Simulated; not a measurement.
Task: The table gives one normalised radial function P(r) = r R(r) of Rn in [Xe] 4f14 5d9 6s2 6p6 6d1 (r in bohr). Calculated with a radial shooting solver on a logarithmic mesh with Libxc functionals: non-relativistic Kohn-Sham, r2SCAN, spin-polarised, spherical densities, point nucleus; open shells are filled with parallel spins first (spin-orbit coupling, left out, can overturn this in heavy ions); meta-GGA in the generalised Kohn-Sham scheme; relativity is left out, which matters for an element this heavy.

| r | P |
|---|---|
| 0.00315 | 0.0002 |
| 0.004409 | 0.0006 |
| 0.006169 | 0.0015 |
| 0.008633 | 0.0038 |
| 0.01208 | 0.0094 |
| 0.01704 | 0.0230 |
| 0.02384 | 0.0520 |
| 0.03337 | 0.1090 |
| 0.04669 | 0.2054 |
| 0.06534 | 0.3307 |
| 0.09143 | 0.4168 |
| 0.129 | 0.3208 |
| 0.1805 | -0.0495 |
| 0.2525 | -0.5024 |
| 0.3534 | -0.5481 |
| 0.4945 | 0.0607 |
| 0.692 | 0.8591 |
| 0.9683 | 1.1290 |
| 1.366 | 0.7649 |
| 1.911 | 0.3060 |
| 2.675 | 0.0704 |
| 3.743 | 0.0082 |
| 5.237 | 0.0003 |
| 7.329 | 0.0000 |
| 10.34 | 0.0000 |
| 14.47 | 0.0000 |
| 20.24 | 0.0000 |

Which n and l does it have? It may be an empty orbital.

Result: n = 5, l = 2: the number of nodes gives n - l - 1 = 2, the rise at small r (about r^(l+1)) gives l, and the extent must fit the shell. The curve is that of 5d up; the table hardly tells the two spins apart. 5d up: eigenvalue -62.932 eV, 2 radial nodes at r = 0.174, 0.482 bohr, <r> = 1.04 bohr, 90 % of the charge inside 1.53 bohr.

The run behind this needed 0.23 s of wall time on one thread (processor not recorded).
